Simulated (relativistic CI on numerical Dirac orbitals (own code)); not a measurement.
Line list: Forbidden lines, Rn LXIV

Computed by Dirac-Coulomb-Breit CI, orbitals from a KLI potential per configuration, model QED (radiative potential, 1s self-energy scaled to tabulated hydrogen-like ionisation energies), unscaled Slater integrals (own radial code, finite nucleus).

Configuration list (outside the closed core [Ne]): 3s2.3p6.3d5, 3s2.3p5.3d6, 3s2.3p4.3d7, 3s.3p6.3d6, 3p6.3d7, 3s.3p5.3d7, 3s2.3p6.3d4.4s, 3s2.3p6.3d4.4p, 3s2.3p4.3d6.4s, 3s2.3p5.3d5.4s, 3s2.3p6.3d4.4f, 3s2.3p6.3d3.4s2, 3s.3p6.3d5.4s. Levels of other configurations are missing.

```
λ vac (nm)                    Lower                     Upper  Type   A (s⁻¹)  E lower (cm⁻¹)  E upper (cm⁻¹)
    7.5833   3s2.3p6.3d5 4G_7/2 [3]   3s2.3p6.3d5 4F_5/2 [22]    M1  1.12e+07         1155795         2474488
    7.5853   3s2.3p6.3d5 6S_5/2 [2]   3s2.3p6.3d5 4P_3/2 [17]    M1  1.48e+07         1046624         2364970
    7.9415  3s2.3p6.3d5 2H_11/2 [4]   3s2.3p6.3d5 2H_9/2 [19]    M1  7.18e+06         1163794         2423003
    8.1145   3s2.3p6.3d5 6S_5/2 [2]   3s2.3p6.3d5 4D_7/2 [13]    M1  9.24e+06         1046624         2278985
    8.2057   3s2.3p6.3d5 4G_7/2 [3]   3s2.3p6.3d5 2F_5/2 [18]    M1  1.18e+07         1155795         2374454
    8.3577   3s2.3p6.3d5 2G_9/2 [6]   3s2.3p6.3d5 2H_9/2 [19]    M1  2.10e+07         1226501         2423003
    8.4280   3s2.3p6.3d5 4D_3/2 [5]   3s2.3p6.3d5 4P_3/2 [17]    M1  2.91e+07         1178443         2364970
    8.4779   3s2.3p6.3d5 4D_3/2 [5]   3s2.3p6.3d5 4D_1/2 [16]    M1  3.06e+07         1178443         2357975
    8.4858   3s2.3p6.3d5 2D_5/2 [1]    3s2.3p6.3d5 4D_3/2 [5]    M1  3.19e+07               0         1178443
    8.5883   3s2.3p6.3d5 2F_7/2 [8]   3s2.3p6.3d5 4F_5/2 [22]    M1  1.36e+07         1310112         2474488
    8.6234  3s2.3p6.3d5 2H_11/2 [4]  3s2.3p6.3d5 2I_13/2 [15]    M1  4.67e+06         1163794         2323427
    8.6521   3s2.3p6.3d5 2D_5/2 [1]    3s2.3p6.3d5 4G_7/2 [3]    M1  1.46e+07               0         1155795
    8.7488   3s2.3p6.3d5 4G_7/2 [3]   3s2.3p6.3d5 4G_9/2 [14]    M1  1.32e+07         1155795         2298812
    8.7538   3s2.3p6.3d5 6S_5/2 [2]   3s2.3p6.3d5 6S_5/2 [11]    M1  5.78e+07         1046624         2188987
    8.8104  3s2.3p6.3d5 2H_11/2 [4]   3s2.3p6.3d5 4G_9/2 [14]    M1  8.46e+06         1163794         2298812
    8.9032   3s2.3p6.3d5 4G_7/2 [3]   3s2.3p6.3d5 4D_7/2 [13]    M1  1.32e+07         1155795         2278985
    8.9785  3s2.3p6.3d5 2H_11/2 [4]  3s2.3p6.3d5 4G_11/2 [12]    M1  2.13e+07         1163794         2277561
    9.0424   3s2.3p6.3d5 2D_5/2 [7]   3s2.3p6.3d5 2F_5/2 [18]    M1  1.20e+07         1268554         2374454
    9.5013   3s2.3p6.3d5 2G_9/2 [6]   3s2.3p6.3d5 4D_7/2 [13]    M1  8.36e+06         1226501         2278985
    9.5545   3s2.3p6.3d5 2D_5/2 [1]    3s2.3p6.3d5 6S_5/2 [2]    M1  3.40e+07               0         1046624
```

Terms are leading LS components. Brackets give the number of a level in order of energy, since labels repeat. The list gives strong lines, with weight on those to low levels, among the lowest 200 of 2800 levels, so that lines to higher ones, which can be the strongest, are missing. Levels whose partners in the same complex of configurations lie outside the list can be far off, and so can their lines. Rates are taken at the computed energies, electric ones in the length gauge.

At this charge energies of transitions that change n are usually good to better than 1 %, and those within a shell (Δn = 0) to a few per cent.

LS names give the leading component of a level, which can be under half, so a name can repeat, a term be missing and a line seem to break the LS rules.

Time and hardware: the calculation behind this took 1.3 s of wall time on one thread (processor not recorded).
